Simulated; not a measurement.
The curium ion Cm54+, configuration [Kr] 4d6.

Method: scalar-relativistic Kohn-Sham, SCAN, spin-polarised, spherical densities, finite nucleus; open shells are filled with parallel spins first (spin-orbit coupling, left out, can overturn this in heavy ions); meta-GGA in the generalised Kohn-Sham scheme; Fermi nuclear charge, rms radius 5.8153 fm; computed with a radial shooting solver on a logarithmic mesh with Libxc functionals.

Energy parts (Ry):
total: -58076.7400
kinetic: 70320.0768
electron-nucleus: -139008.0718
Hartree: 11397.8949
exchange-correlation: -786.6399

Orbitals (lengths in bohr, moments of r in powers of bohr; r(90%) holds 90 % of the orbital's charge):
1s up: occ. 1; eigenvalue (Ry) -9679.028; r(90%) 0.0238; <r^4> 1.558e-07; <r^2> 0.0002317; <1/r> 132.6
1s down: occ. 1; eigenvalue (Ry) -9678.998; r(90%) 0.0238; <r^4> 1.558e-07; <r^2> 0.0002317; <1/r> 132.6
2s up: occ. 1; eigenvalue (Ry) -2012.597; r(90%) 0.0840; <r^4> 0.00002081; <r^2> 0.003436; <1/r> 31.33
2s down: occ. 1; eigenvalue (Ry) -2012.244; r(90%) 0.0840; <r^4> 0.00002081; <r^2> 0.003436; <1/r> 31.33
2p up: occ. 3; eigenvalue (Ry) -1684.675; r(90%) 0.0829; <r^4> 0.00001979; <r^2> 0.003144; <1/r> 25.53
2p down: occ. 3; eigenvalue (Ry) -1684.310; r(90%) 0.0829; <r^4> 0.00001979; <r^2> 0.003144; <1/r> 25.53
3s up: occ. 1; eigenvalue (Ry) -666.9952; r(90%) 0.202; <r^4> 0.0007005; <r^2> 0.02160; <1/r> 11.63
3s down: occ. 1; eigenvalue (Ry) -666.7521; r(90%) 0.201; <r^4> 0.0006991; <r^2> 0.02159; <1/r> 11.63
3p up: occ. 3; eigenvalue (Ry) -575.8323; r(90%) 0.212; <r^4> 0.0008483; <r^2> 0.02338; <1/r> 10.02
3p down: occ. 3; eigenvalue (Ry) -575.5497; r(90%) 0.212; <r^4> 0.0008455; <r^2> 0.02336; <1/r> 10.02
3d up: occ. 5; eigenvalue (Ry) -503.4013; r(90%) 0.199; <r^4> 0.0006445; <r^2> 0.01941; <1/r> 9.229
3d down: occ. 5; eigenvalue (Ry) -502.9709; r(90%) 0.199; <r^4> 0.0006428; <r^2> 0.01939; <1/r> 9.229
4s up: occ. 1; eigenvalue (Ry) -303.9316; r(90%) 0.394; <r^4> 0.01058; <r^2> 0.08724; <1/r> 5.493
4s down: occ. 1; eigenvalue (Ry) -302.4525; r(90%) 0.395; <r^4> 0.01062; <r^2> 0.08736; <1/r> 5.490
4p up: occ. 3; eigenvalue (Ry) -270.9273; r(90%) 0.419; <r^4> 0.01343; <r^2> 0.09774; <1/r> 4.897
4p down: occ. 3; eigenvalue (Ry) -269.4953; r(90%) 0.420; <r^4> 0.01350; <r^2> 0.09795; <1/r> 4.890
4d up: occ. 5; eigenvalue (Ry) -241.9722; r(90%) 0.426; <r^4> 0.01397; <r^2> 0.09797; <1/r> 4.538
4d down: occ. 1; eigenvalue (Ry) -240.5473; r(90%) 0.426; <r^4> 0.01404; <r^2> 0.09816; <1/r> 4.536

The highest occupied level is 4d down at -3272.8 eV. Summed over all electrons, <r^2> = 1.753 bohr^2, which gives a Langevin (diamagnetic) susceptibility term of -1.39 x 10^-6 cm^3/mol.

Empty levels of this run are not shown, since the potential may be unsettled where no density lies.

Timing: the calculation behind this took 0.2 s on one thread (processor not recorded).
